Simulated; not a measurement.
Results of a calculation; reference values are marked as such.
Tm II, 68 electrons, occupied as [Xe] 4f13 6s1. Code: a radial shooting solver on a logarithmic mesh with Libxc functionals. Model: Dirac Kohn-Sham, PW91, spin-unpolarised, spherical densities, finite nucleus; open shells fill j = l - 1/2 first; Fermi nuclear charge, rms radius 5.2256 fm.

Unscreened Slater integrals over Kohn-Sham orbitals (eV). Large and small components are both included.

\begin{tabular}{lr}
integral & value \\ \hline
F0(6s1/2,6s1/2) & 6.8437 \\
F0(6s1/2,4f7/2) & 8.9240 \\
G3(6s1/2,4f7/2) & 0.33687 \\
F0(6s1/2,4f5/2) & 8.9377 \\
G3(6s1/2,4f5/2) & 0.31976 \\
F0(6s1/2,5p3/2) & 8.5175 \\
G1(6s1/2,5p3/2) & 0.73021 \\
F0(4f7/2,4f7/2) & 31.831 \\
F2(4f7/2,4f7/2) & 14.621 \\
F4(4f7/2,4f7/2) & 9.0833 \\
F6(4f7/2,4f7/2) & 6.5105 \\
F0(4f7/2,4f5/2) & 32.200 \\
F2(4f7/2,4f5/2) & 14.819 \\
F4(4f7/2,4f5/2) & 9.2114 \\
G2(4f7/2,4f5/2) & 14.778 \\
G4(4f7/2,4f5/2) & 9.1870 \\
G6(4f7/2,4f5/2) & 6.5866 \\
F0(4f7/2,5p3/2) & 19.584 \\
F2(4f7/2,5p3/2) & 6.5057 \\
G2(4f7/2,5p3/2) & 3.5184 \\
G4(4f7/2,5p3/2) & 2.6533 \\
F0(4f5/2,4f5/2) & 32.578 \\
F2(4f5/2,4f5/2) & 15.025 \\
F4(4f5/2,4f5/2) & 9.3452 \\
F0(4f5/2,5p3/2) & 19.684 \\
F2(4f5/2,5p3/2) & 6.4451 \\
G2(4f5/2,5p3/2) & 3.4055 \\
G4(4f5/2,5p3/2) & 2.5827 \\
F0(5p3/2,5p3/2) & 16.298 \\
F2(5p3/2,5p3/2) & 8.7119 \\
\end{tabular}

Cost: the run behind this took 0.26 s (wall time) on one thread of Intel Xeon Platinum 8259CL. The host was shared, so the time is rough.
